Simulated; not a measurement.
Program: an electronic-structure code.

Input:

```yaml
crystal:
  periodic: [false, false, false]
  atoms:
    - { symbol: "N", position_ang: [-0.041839, -2.29024, -0.047936] }
    - { symbol: Si, position_ang: [-0.164743, -0.681912, 0.583242] }
    - { symbol: F, position_ang: [-0.262419, -0.940602, 2.214462] }
    - { symbol: B, position_ang: [-1.365348, 0.828766, -0.033784] }
    - { symbol: Si, position_ang: [0.364369, 1.802501, -0.457409] }
    - { symbol: "N", position_ang: [1.179778, 0.310797, 0.08265] }
    - { symbol: H, position_ang: [-0.677775, -2.991874, 0.321267] }
    - { symbol: H, position_ang: [0.051983, -2.396057, -1.053711] }
    - { symbol: H, position_ang: [-2.540022, 1.048109, -0.150421] }
    - { symbol: H, position_ang: [0.711178, 3.020595, 0.35593] }
    - { symbol: H, position_ang: [0.648174, 2.133667, -1.899324] }
    - { symbol: H, position_ang: [2.173562, 0.10105, 0.119035] }
basis:
  gaussian: { orbitals: cc-pVDZ }
hamiltonian:
  xc: pbe0
neb:
  order_check: false
  images: 9
  f_tol: 0.05
  max_iterations: 8
  final_atoms:
    - { symbol: "N", position_ang: [-0.04015856, -2.29530651, -0.04140672] }
    - { symbol: Si, position_ang: [-0.16462789, -0.68216734, 0.57563317] }
    - { symbol: F, position_ang: [-0.26288686, -0.92884988, 2.20938901] }
    - { symbol: B, position_ang: [-1.36596449, 0.82990206, -0.03897435] }
    - { symbol: Si, position_ang: [0.36395709, 1.80658708, -0.45358385] }
    - { symbol: "N", position_ang: [1.17872501, 0.30822802, 0.06751479] }
    - { symbol: H, position_ang: [0.04218458, -2.41080655, -1.04687458] }
    - { symbol: H, position_ang: [-0.66843904, -2.99600759, 0.3421494] }
    - { symbol: H, position_ang: [-2.54078043, 1.04594495, -0.15990749] }
    - { symbol: H, position_ang: [0.7136358, 3.01483289, 0.37269505] }
    - { symbol: H, position_ang: [0.64906533, 2.1556389, -1.89056857] }
    - { symbol: H, position_ang: [2.17218747, 0.09680398, 0.09793513] }
  initial_path:
    images:
      - { positions_ang: [[-0.041839, -2.29024, -0.047936], [-0.164743, -0.681912, 0.583242], [-0.262419, -0.940602, 2.214462], [-1.365348, 0.828766, -0.033784], [0.364369, 1.802501, -0.457409], [1.179778, 0.310797, 0.08265], [-0.677775, -2.991874, 0.321267], [0.051983, -2.396057, -1.053711], [-2.540022, 1.048109, -0.150421], [0.711178, 3.020595, 0.35593], [0.648174, 2.133667, -1.899324], [2.173562, 0.10105, 0.119035]] }
      - { positions_ang: [[-0.1179219, -2.28423967, -0.06821743], [-0.15459894, -0.67990601, 0.60167967], [-0.21160747, -0.92316256, 2.238648], [-1.34048448, 0.81751202, -6.4e-06], [0.35866795, 1.74328349, -0.4870248], [1.20717559, 0.27834064, 0.06023087], [-0.7117055, -2.78970585, 0.04421874], [0.15572346, -2.43896468, -0.91843808], [-2.52266037, 1.04986063, -0.06898363], [0.71563685, 2.96939756, 0.30554322], [0.57736935, 2.02438777, -1.92628323], [2.12130345, 0.17799665, 0.25263406]] }
      - { positions_ang: [[-0.1940048, -2.27823934, -0.08849886], [-0.14445489, -0.67790001, 0.62011735], [-0.16079594, -0.90572311, 2.26283401], [-1.31562096, 0.80625803, 0.0337712], [0.3529669, 1.68406598, -0.51664059], [1.23457319, 0.24588428, 0.03781174], [-0.745636, -2.58753769, -0.23282952], [0.25946392, -2.48187235, -0.78316517], [-2.50529873, 1.05161226, 0.01245374], [0.7200957, 2.91820013, 0.25515643], [0.5065647, 1.91510854, -1.95324245], [2.0690449, 0.25494329, 0.38623312]] }
      - { positions_ang: [[-0.27008769, -2.27223901, -0.10878028], [-0.13431083, -0.67589402, 0.63855502], [-0.10998441, -0.88828367, 2.28702001], [-1.29075744, 0.79500405, 0.0675488], [0.34726585, 1.62484846, -0.54625639], [1.26197078, 0.21342792, 0.01539262], [-0.7795665, -2.38536954, -0.50987778], [0.36320438, -2.52478003, -0.64789225], [-2.4879371, 1.05336389, 0.09389111], [0.72455454, 2.86700269, 0.20476965], [0.43576006, 1.80582932, -1.98020168], [2.01678635, 0.33188994, 0.51983218]] }
      - { positions_ang: [[-0.34617059, -2.26623867, -0.12906171], [-0.12416677, -0.67388803, 0.6569927], [-0.05917288, -0.87084423, 2.31120602], [-1.26589392, 0.78375006, 0.10132639], [0.3415648, 1.56563095, -0.57587218], [1.28936837, 0.18097156, -0.00702651], [-0.813497, -2.18320138, -0.78692605], [0.46694485, -2.56768771, -0.51261934], [-2.47057546, 1.05511552, 0.17532848], [0.72901339, 2.81580525, 0.15438287], [0.36495541, 1.69655009, -2.00716091], [1.9645278, 0.40883659, 0.65343124]] }
      - { positions_ang: [[-0.42225349, -2.26023834, -0.14934314], [-0.11402271, -0.67188204, 0.67543037], [-0.00836134, -0.85340478, 2.33539202], [-1.2410304, 0.77249608, 0.13510399], [0.33586376, 1.50641344, -0.60548798], [1.31676596, 0.1485152, -0.02944564], [-0.8474275, -1.98103323, -1.06397431], [0.57068531, -2.61059539, -0.37734642], [-2.45321383, 1.05686714, 0.25676585], [0.73347224, 2.76460782, 0.10399608], [0.29415076, 1.58727086, -2.03412013], [1.91226924, 0.48578323, 0.7870303]] }
      - { positions_ang: [[-0.3458345, -2.26725198, -0.12775585], [-0.12414375, -0.6739391, 0.65547093], [-0.05926645, -0.8684938, 2.31019142], [-1.26601722, 0.78397728, 0.10028832], [0.34148242, 1.56644817, -0.57510715], [1.28915777, 0.18045776, -0.01005355], [-0.66950508, -2.06698789, -1.06055436], [0.32286044, -2.68767783, -0.23344726], [-2.47072715, 1.05468271, 0.17343118], [0.72950495, 2.81465283, 0.15773588], [0.36513368, 1.70094447, -2.00540982], [1.96425289, 0.40798738, 0.64921126]] }
      - { positions_ang: [[-0.26941552, -2.27426561, -0.10616857], [-0.13426478, -0.67599616, 0.63551149], [-0.11017155, -0.88358282, 2.28499081], [-1.29100404, 0.79545847, 0.06547266], [0.34710109, 1.6264829, -0.54472633], [1.26154958, 0.21240033, 0.00933854], [-0.49158267, -2.15294256, -1.05713442], [0.07503557, -2.76476027, -0.08954809], [-2.48824047, 1.05249827, 0.09009651], [0.72553766, 2.86469784, 0.21147567], [0.43611659, 1.81461808, -1.97669951], [2.01623653, 0.33019153, 0.51139223]] }
      - { positions_ang: [[-0.19299653, -2.28127924, -0.08458129], [-0.14438582, -0.67805322, 0.61555205], [-0.16107665, -0.89867184, 2.25979021], [-1.31599085, 0.80693967, 0.03065699], [0.35271975, 1.68651762, -0.5143455], [1.23394139, 0.24434289, 0.02873062], [-0.31366025, -2.23889722, -1.05371447], [-0.1727893, -2.84184271, 0.05435107], [-2.50575379, 1.05031383, 0.00676185], [0.72157037, 2.91474286, 0.26521546], [0.5070995, 1.92829169, -1.9479892], [2.06822018, 0.25239568, 0.3735732]] }
      - { positions_ang: [[-0.11657754, -2.28829288, -0.062994], [-0.15450686, -0.68011028, 0.59559261], [-0.21198176, -0.91376086, 2.23458961], [-1.34097767, 0.81842086, -0.00415868], [0.35833842, 1.74655235, -0.48396467], [1.2063332, 0.27628546, 0.04812271], [-0.13573784, -2.32485189, -1.05029453], [-0.42061417, -2.91892515, 0.19825024], [-2.52326711, 1.04812939, -0.07657282], [0.71760309, 2.96478787, 0.31895526], [0.57808242, 2.0419653, -1.91927888], [2.12020382, 0.17459983, 0.23575416]] }
      - { positions_ang: [[-0.04015856, -2.29530651, -0.04140672], [-0.16462789, -0.68216734, 0.57563317], [-0.26288686, -0.92884988, 2.20938901], [-1.36596449, 0.82990206, -0.03897435], [0.36395709, 1.80658708, -0.45358385], [1.17872501, 0.30822802, 0.06751479], [0.04218458, -2.41080655, -1.04687458], [-0.66843904, -2.99600759, 0.3421494], [-2.54078043, 1.04594495, -0.15990749], [0.7136358, 3.01483289, 0.37269505], [0.64906533, 2.1556389, -1.89056857], [2.17218747, 0.09680398, 0.09793513]] }
  n_images: 5
```

Launched with:

```bash
$ dft run input.yaml --threads 2 --pin off --max-ram 3072MiB --backend cpu --events-out ev --progress --plain --runs-dir out
```

**Question.** Does this input run?

**Answer.** The input was rejected before any iteration.

```
Error: YAML parse error: error: line 51 column 3: unknown field `n_images`, expected one of images, spring, climbing, order_check, relax_end_points, f_tol, exx_force_gate, max_iterations, max_displacement, density_extrapolation, optimiser, initial_path, freeze_fraction, magnetization_jump, magnetization_bend, levels_near_fermi, parallel_images, constraints, final_atoms
  --> <input>:51:3
   |
49 |       - { positions_ang: [[-0.11657754, -2.28829288, -0.062994], [-…
50 |       - { positions_ang: [[-0.04015856, -2.29530651, -0.04140672], …
51 |   n_images: 5
   |   ^ unknown field `n_images`, expected one of images, spring, climbing, order_check, relax_end_points, f_tol, exx_force_gate, max_iterations, max_displacement, density_extrapolation, optimiser, initial_path, freeze_fraction, magnetization_jump, magnetization_bend, levels_near_fermi, parallel_images, constraints, final_atoms
```

Time and hardware: the PBE0/cc-pVDZ path search behind this (12 atoms in its input) lasted 0.03 s of wall time on 2 threads of Arm Neoverse V2. The host was shared, and the program was a development build.
